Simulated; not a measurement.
Consider the substitution at a C–Ge bond: `[CH3][GeH]1[SiH2][SiH2]1` + `[OH][AlH2]` → `C[O][AlH2]` + `[SiH2]1[SiH2][GeH2]1`.

Isolated molecules relaxed with PBE0-D4/def2-TZVP; ΔE leaves out vibrations. CCSD(T)/CBS adds triple-zeta CCSD(T) − MP2 to the extrapolated MP2 energy (def2 sets, frozen cores). This one scheme is used for every species. Functionals use def2-TZVPP. B3LYP here is the variant with VWN-RPA as its local correlation; programs differ in this. For Ge outer-core shells are correlated without core-valence functions, which leaves a few kJ/mol of doubt a bond. Scalar relativity is left out up to krypton.

```json
{"level": "PBE-D4", "ΔE (kcal/mol)": "19.9", "difference from CCSD(T)/CBS": "-1.7"}
{"level": "r2SCAN-D4", "ΔE (kcal/mol)": "20.1", "difference from CCSD(T)/CBS": "-1.5"}
{"level": "PBE0-D4", "ΔE (kcal/mol)": "20.1", "difference from CCSD(T)/CBS": "-1.5"}
{"level": "B3LYP-D4", "ΔE (kcal/mol)": "18.9", "difference from CCSD(T)/CBS": "-2.7"}
{"level": "ωB97X-V", "ΔE (kcal/mol)": "19.0", "difference from CCSD(T)/CBS": "-2.6"}
{"level": "ωB97M-V", "ΔE (kcal/mol)": "20.0", "difference from CCSD(T)/CBS": "-1.6"}
{"level": "B2PLYP", "ΔE (kcal/mol)": "19.9", "difference from CCSD(T)/CBS": "-1.7"}
{"level": "PBE", "ΔE (kcal/mol)": "19.4", "difference from CCSD(T)/CBS": "-2.2"}
{"level": "r2SCAN", "ΔE (kcal/mol)": "19.9", "difference from CCSD(T)/CBS": "-1.7"}
{"level": "PBE0", "ΔE (kcal/mol)": "19.7", "difference from CCSD(T)/CBS": "-1.9"}
{"level": "B3LYP", "ΔE (kcal/mol)": "18.2", "difference from CCSD(T)/CBS": "-3.4"}
{"level": "HF/def2-TZVPP", "ΔE (kcal/mol)": "16.5", "difference from CCSD(T)/CBS": "-5.1"}
{"level": "MP2/def2-TZVPP", "ΔE (kcal/mol)": "23.5", "difference from CCSD(T)/CBS": "1.9"}
{"level": "SCS-MP2/def2-TZVPP", "ΔE (kcal/mol)": "21.4", "difference from CCSD(T)/CBS": "-0.2"}
{"level": "CCSD/def2-TZVPP", "ΔE (kcal/mol)": "20.6", "difference from CCSD(T)/CBS": "-1.0"}
{"level": "CCSD(T)/def2-TZVPP", "ΔE (kcal/mol)": "21.2", "difference from CCSD(T)/CBS": "-0.4"}
{"level": "HF/def2-QZVPP", "ΔE (kcal/mol)": "16.2", "difference from CCSD(T)/CBS": "-5.4"}
{"level": "MP2/def2-QZVPP", "ΔE (kcal/mol)": "23.6", "difference from CCSD(T)/CBS": "2.0"}
{"level": "SCS-MP2/def2-QZVPP", "ΔE (kcal/mol)": "21.6", "difference from CCSD(T)/CBS": "0.0"}
{"level": "HF/CBS(def2)", "ΔE (kcal/mol)": "16.2", "difference from CCSD(T)/CBS": "-5.4"}
{"level": "MP2/CBS(def2)", "ΔE (kcal/mol)": "23.9", "difference from CCSD(T)/CBS": "2.3"}
{"level": "CCSD/CBS(def2)", "ΔE (kcal/mol)": "21.1", "difference from CCSD(T)/CBS": "-0.5"}
{"level": "CCSD(T)/CBS", "ΔE (kcal/mol)": "21.6", "difference from CCSD(T)/CBS": "0"}
```

Largest T1 diagnostic among the species: 0.013.

In def2-TZVPP, CCSD(T) changes the Hartree–Fock value by +4.7 kcal/mol (the triples alone add +0.5 kcal/mol) and MP2 changes it by +7.0 kcal/mol.

CCSD(T)/CBS has its own doubt, a few kJ/mol and more with outer-core shells, so smaller differences from it don't rank the levels.

Wall times of runs on species here (5 to 12 atoms): PBE-D4/def2-TZVPP single point (4 runs), 0.7 to 3.2 s each; B3LYP-D4/def2-TZVPP single point (4 runs), 0.85 to 7 s each; B97M-V/def2-TZVPP single point (3 runs), 1.9 to 8 s each; PBE0-D4/def2-TZVP relaxation (4 runs), 2.9 to 35 s each; PBE0-D4/def2-TZVP vibrational analysis (3 runs), 22 s to 1.7 min each; CCSD(T)/def2-TZVPP single point (4 runs), 2.9 s to 3.8 min each. They ran on 2 to 4 threads of Arm Neoverse V1 or Arm Neoverse V2 (where recorded). Some hosts were shared with other jobs. The program was a development build.
